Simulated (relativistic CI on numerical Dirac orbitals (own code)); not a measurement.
Fr⁶⁷⁺: q coefficients and field-shift factors

Computed by Dirac-Coulomb-Breit CI, KLI orbitals optimised for each configuration, derivatives by finite differences, unscaled Slater integrals, QED left out (own radial code, finite nucleus).

CI space (outside the closed core [Ne]): 3s²3p⁶3d², 3s²3p⁵3d³, 3s²3p⁴3d⁴, 3s3p⁶3d³, 3s3p⁵3d⁴, 3s²3p⁶3d4s, 3s²3p⁶3d4p, 3s²3p⁶4s². Levels of other configurations are missing.

With x = (α/α₀)² − 1 an excitation energy changes as ω = ω₀ + qx; K = 2q/ω₀ is the relative enhancement. Terms are leading LS components, so labels can repeat. The field-shift factor is F = δν/δ⟨r²⟩ for the transition from the lowest level.

Lowest level 3s²3p⁶3d² ³F2.

```csv
Level,ω₀ (cm⁻¹),q (cm⁻¹),F (GHz/fm²)
3s²3p⁶3d² ³P0,241314,30280,2.23
3s²3p⁶3d² ³F3,1267824,1.336e+06,67.2
3s²3p⁶3d² ³P2,1370995,1.339e+06,65.5
3s²3p⁶3d² ¹G4,1407076,1.332e+06,68.2
3s²3p⁶3d² ³P1,1425289,1.357e+06,65.7
3s²3p⁶3d² ³F4,2614510,2.669e+06,134
3s²3p⁶3d² ¹D2,2701453,2.687e+06,133
3s²3p⁵3d³ ³D°2,2789726,237800,47.9
3s²3p⁵3d³ ⁵D°1,2853023,266900,48.2
3s²3p⁵3d³ ³P°0,2882335,252000,45.2
3s²3p⁵3d³ ³F°3,2892456,227900,50.1
3s²3p⁶3d² ¹S0,2937442,2.696e+06,138
3s²3p⁵3d³ ⁵F°3,3959719,1.557e+06,119
3s²3p⁵3d³ ⁵G°4,4018070,1.55e+06,122
3s²3p⁵3d³ ⁵S°2,4032077,1.561e+06,116
3s²3p⁵3d³ ⁵D°2,4065826,1.582e+06,114
3s²3p⁵3d³ ⁵D°1,4076549,1.572e+06,107
3s²3p⁵3d³ ³H°6,4097732,1.511e+06,127
3s²3p⁵3d³ ³G°5,4098746,1.536e+06,125
3s²3p⁵3d³ ⁵D°0,4103497,1.564e+06,109
3s²3p⁵3d³ ³G°3,4104432,1.558e+06,113
3s²3p⁵3d³ ³F°4,4111821,1.547e+06,113
3s²3p⁵3d³ ³G°4,4175481,1.547e+06,117
```

At this charge energies of transitions that change n are usually good to better than 1 %, and those within a shell (Δn = 0) to a few per cent.

Question: Which transition from the lowest level has the largest |K|?

Answer: 3s²3p⁶3d² ³F3 at 1267824 cm⁻¹, K = 2.11.
